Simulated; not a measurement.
System: CH3F3GeO (charge 0, singlet). SMILES: C[O][Ge]([F])([F])[F]

Atoms: C1, O2, Ge3, F4, F5, F6, H7, H8, H9. Bonds: C1-O2, C1-H7, C1-H8, C1-H9, O2-Ge3, Ge3-F4, Ge3-F5, Ge3-F6.

Optimised bond lengths (Å) and angles (degrees) at several levels: HF/def2-TZVP with the program; PBE/def2-TZVP with the program; r2SCAN/def2-TZVP with the program; B3LYP-D3(BJ)/def2-TZVP with the program; wB97X-V/def2-TZVP with the program.

```tsv
coordinate	HF/def2-TZVP	PBE/def2-TZVP	r2SCAN/def2-TZVP	B3LYP-D3(BJ)/def2-TZVP	wB97X-V/def2-TZVP
C1-O2	1.413	1.445	1.439	1.438	1.434
C1-H7	1.079	1.097	1.089	1.088	1.090
C1-H8	1.083	1.101	1.093	1.091	1.094
O2-Ge3	1.697	1.751	1.729	1.733	1.723
Ge3-F4	1.678	1.732	1.708	1.716	1.707
Ge3-F6	1.671	1.721	1.698	1.706	1.698
O2-C1-H7	107.2	105.9	106.3	106.3	106.6
O2-C1-H8	111.0	111.5	111.2	111.2	111.1
```
